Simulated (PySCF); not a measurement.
A series of related molecules.

All values: CAM-B3LYP/def2-SVPD (PySCF) at PBE0-D3(BJ)/def2-SVP geometries, gas phase, one conformer each. Core orbitals are frozen in the response; Δα² is half the sum of the squared differences of the principal polarisabilities.

Question: Rank by polarisability anisotropy Δα, lowest first.
A. `[CH3:1][N+:2]1([CH3:3])[AlH2-:4][CH2:5][CH2:6][C@@H:7]1[O:8][CH:9]=[O:10]` with C6–C7–O8–C9 128°, C7–O8–C9–O10 1°, C1–N2–Al4–C5 -93°, N2–Al4–C5–C6 0°, Al4–C5–C6–C7 -26°, C5–C6–C7–O8 175°
B. `[CH3:1][O:2][C@@H:3]1[CH2:4][CH2:5][AlH2-:6][N+:7]1([CH3:8])[CH3:9]` with C1–O2–C3–C4 -65°, O2–C3–C4–C5 -60°, C3–C4–C5–Al6 -34°, C4–C5–Al6–N7 7°, C5–Al6–N7–C8 142°
C. `[CH3:1][N+:2]1([CH3:3])[AlH2-:4][CH2:5][CH2:6][C@@H:7]1[O:8][SiH3:9]` with C6–C7–O8–Si9 53°, C1–N2–Al4–C5 -144°, N2–Al4–C5–C6 -4°, Al4–C5–C6–C7 30°, C5–C6–C7–O8 64°
D. `[CH:1]#[C:2][C@@H:3]1[CH2:4][CH2:5][AlH2-:6][N+:7]1([CH3:8])[CH3:9]` with C2–C3–C4–C5 -178°, C3–C4–C5–Al6 26°, C4–C5–Al6–N7 0°, C5–Al6–N7–C8 93°
E. `[CH3:1][N+:2]1([CH3:3])[AlH2-:4][CH2:5][CH2:6][C@H:7]1[B:8]([OH:9])[OH:10]` with C6–C7–B8–O9 -37°, C7–B8–O9–H 4°, C7–B8–O10–H 179°, C1–N2–Al4–C5 -143°, N2–Al4–C5–C6 -3°, Al4–C5–C6–C7 29°, C5–C6–C7–B8 177°
F. `[CH3:1][N+:2]1([CH3:3])[AlH2-:4][CH2:5][CH2:6][C@H:7]1[CH:8]([F:9])[F:10]` with C6–C7–C8–F9 -65°, C1–N2–Al4–C5 109°, N2–Al4–C5–C6 -16°, Al4–C5–C6–C7 41°, C5–C6–C7–C8 178°

Answer: B (1.70 Å³), F (1.98 Å³), C (2.23 Å³), A (2.61 Å³), E (3.27 Å³), D (5.03 Å³).

Question: Rank by HOMO–LUMO gap, lowest first.
A. `OB(O)[C@H]1[N+]([AlH2-][CH2]C1)(C)C`
B. `C#C[C@@H]1C[CH2][AlH2-][N+]1(C)C`
C. `C=C[C@@H]1C[CH2][AlH2-][N+]1(C)C`

Answer: A (8.44 eV), C (8.97 eV), B (9.22 eV).

All values together:

```json
{"SMILES": "C[N+]1(C)[AlH2-][CH2]C[C@@H]1OC=O", "formula": "C6H14AlNO2", "μ (D)": "4.18", "HOMO (eV)": "-8.42", "LUMO (eV)": "0.56", "α (Å³)": "16.64", "Δα (Å³)": "2.61", "electrons": "86", "α per electron (Å³)": "0.193", "ΔSCF removal energy (eV)": "9.09"}
{"SMILES": "CO[C@@H]1C[CH2][AlH2-][N+]1(C)C", "formula": "C6H16AlNO", "μ (D)": "5.10", "HOMO (eV)": "-8.08", "LUMO (eV)": "0.95", "α (Å³)": "16.59", "Δα (Å³)": "1.70", "electrons": "80", "α per electron (Å³)": "0.207", "ΔSCF removal energy (eV)": "8.74"}
{"SMILES": "C#C[C@@H]1C[CH2][AlH2-][N+]1(C)C", "formula": "C7H14AlN", "μ (D)": "4.16", "HOMO (eV)": "-8.27", "LUMO (eV)": "0.95", "α (Å³)": "17.15", "Δα (Å³)": "5.03", "electrons": "76", "α per electron (Å³)": "0.226", "ΔSCF removal energy (eV)": "8.91"}
{"SMILES": "C[N+]1(C)[AlH2-][CH2]C[C@@H]1B(F)F", "formula": "C5H13AlBF2N", "μ (D)": "2.89", "HOMO (eV)": "-8.34", "LUMO (eV)": "0.55", "α (Å³)": "15.74", "Δα (Å³)": "2.16", "electrons": "86", "α per electron (Å³)": "0.183", "ΔSCF removal energy (eV)": "9.01"}
{"SMILES": "C[N+]1(C)[AlH2-][CH2]C[C@@H]1O[SiH3]", "formula": "C5H16AlNOSi", "μ (D)": "4.62", "HOMO (eV)": "-8.18", "LUMO (eV)": "0.83", "α (Å³)": "18.39", "Δα (Å³)": "2.23", "electrons": "88", "α per electron (Å³)": "0.209", "ΔSCF removal energy (eV)": "8.82"}
{"SMILES": "C=C[C@@H]1C[CH2][AlH2-][N+]1(C)C", "formula": "C7H16AlN", "μ (D)": "4.39", "HOMO (eV)": "-8.16", "LUMO (eV)": "0.82", "α (Å³)": "17.64", "Δα (Å³)": "3.55", "electrons": "78", "α per electron (Å³)": "0.226", "ΔSCF removal energy (eV)": "8.79"}
{"SMILES": "C[N+]1(C)[AlH2-][CH2]C[C@H]1C(F)F", "formula": "C6H14AlF2N", "μ (D)": "2.84", "HOMO (eV)": "-8.37", "LUMO (eV)": "0.93", "α (Å³)": "15.86", "Δα (Å³)": "1.98", "electrons": "88", "α per electron (Å³)": "0.180", "ΔSCF removal energy (eV)": "9.05"}
{"SMILES": "C[N+]1(C)[AlH2-][CH2]C[C@H]1B(O)O", "formula": "C5H15AlBNO2", "μ (D)": "4.56", "HOMO (eV)": "-8.14", "LUMO (eV)": "0.30", "α (Å³)": "16.99", "Δα (Å³)": "3.27", "electrons": "86", "α per electron (Å³)": "0.198", "ΔSCF removal energy (eV)": "8.80"}
```

Conformers: `[CH3:1][N+:2]1([CH3:3])[AlH2-:4][CH2:5][CH2:6][C@@H:7]1[O:8][CH:9]=[O:10]` with C6–C7–O8–C9 128°, C7–O8–C9–O10 1°, C1–N2–Al4–C5 -93°, N2–Al4–C5–C6 0°, Al4–C5–C6–C7 -26°, C5–C6–C7–O8 175°; `[CH3:1][O:2][C@@H:3]1[CH2:4][CH2:5][AlH2-:6][N+:7]1([CH3:8])[CH3:9]` with C1–O2–C3–C4 -65°, O2–C3–C4–C5 -60°, C3–C4–C5–Al6 -34°, C4–C5–Al6–N7 7°, C5–Al6–N7–C8 142°; `[CH:1]#[C:2][C@@H:3]1[CH2:4][CH2:5][AlH2-:6][N+:7]1([CH3:8])[CH3:9]` with C2–C3–C4–C5 -178°, C3–C4–C5–Al6 26°, C4–C5–Al6–N7 0°, C5–Al6–N7–C8 93°; `[CH3:1][N+:2]1([CH3:3])[AlH2-:4][CH2:5][CH2:6][C@@H:7]1[B:8]([F:9])[F:10]` with C6–C7–B8–F9 -121°, C1–N2–Al4–C5 147°, N2–Al4–C5–C6 -2°, Al4–C5–C6–C7 -24°, C5–C6–C7–B8 -177°; `[CH3:1][N+:2]1([CH3:3])[AlH2-:4][CH2:5][CH2:6][C@@H:7]1[O:8][SiH3:9]` with C6–C7–O8–Si9 53°, C1–N2–Al4–C5 -144°, N2–Al4–C5–C6 -4°, Al4–C5–C6–C7 30°, C5–C6–C7–O8 64°; `[CH2:1]=[CH:2][C@@H:3]1[CH2:4][CH2:5][AlH2-:6][N+:7]1([CH3:8])[CH3:9]` with C1–C2–C3–C4 -115°, C2–C3–C4–C5 -71°, C3–C4–C5–Al6 -29°, C4–C5–Al6–N7 3°, C5–Al6–N7–C8 145°; `[CH3:1][N+:2]1([CH3:3])[AlH2-:4][CH2:5][CH2:6][C@H:7]1[CH:8]([F:9])[F:10]` with C6–C7–C8–F9 -65°, C1–N2–Al4–C5 109°, N2–Al4–C5–C6 -16°, Al4–C5–C6–C7 41°, C5–C6–C7–C8 178°; `[CH3:1][N+:2]1([CH3:3])[AlH2-:4][CH2:5][CH2:6][C@H:7]1[B:8]([OH:9])[OH:10]` with C6–C7–B8–O9 -37°, C7–B8–O9–H 4°, C7–B8–O10–H 179°, C1–N2–Al4–C5 -143°, N2–Al4–C5–C6 -3°, Al4–C5–C6–C7 29°, C5–C6–C7–B8 177°.

Q: How closely does the mean polarisability follow the number of electrons in this set?

A: The correlation coefficient is -0.21; α per electron runs from 0.180 to 0.226 Å³.

Cost: 8 timed runs behind this (TDDFT CAM-B3LYP/def2-SVPD; inputs of 23 to 25 atoms) took 5.6 to 18 min of wall time each (median 9 min), on one thread of various Arm Neoverse processors. The hosts were shared, so the times are rough.
